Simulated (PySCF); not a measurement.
## Finite-field polarisability of As⁻ (arsenic, charge -1)

[Ar] 3d10 4s2 4p4, high-spin 3P determinant. Computed with PySCF 2.14 in x2c-TZVPPall with one added diffuse shell each of s, p, d type (7s6p5d1f, 57 functions), with the spin-free X2C one-electron Hamiltonian (Gaussian nucleus). Frozen: [Ar] 3d10. Energy changes in a uniform field (μhartree):

| axis | F (au) | HF | MP2 | CCSD | CCSD(T) |
| --- | --- | --- | --- | --- | --- |
| x | 0.0018 | -103.847 | -108.289 | -108.659 | -110.269 |
| x | 0.0036 | -415.530 | -433.316 | -434.807 | -441.252 |
| y | 0.0014 | -97.639 | -99.567 | -102.490 | -104.206 |
| y | 0.0028 | -391.052 | -397.945 | -410.162 | -416.929 |

By symmetry the remaining axis equals x.

Derive α along x at CCSD(T) from the two fields.

With ΔE = −αF²/2 − γF⁴/24, α = −(16 ΔE(F) − ΔE(2F))/(6F²) = 68.06 bohr³.

And the mean polarisability at each level?

The components xx, yy, zz at CCSD(T) are 68.06, 106.3, 68.06, the third axis being equal by symmetry to one of the two computed. Means: HF 75.93, MP2 78.43, CCSD 79.56, CCSD(T) 80.81 bohr³.

The polarisability of an anion needs two sets of diffuse s and p functions; this basis lacks them, so these values show the method and not the converged property.
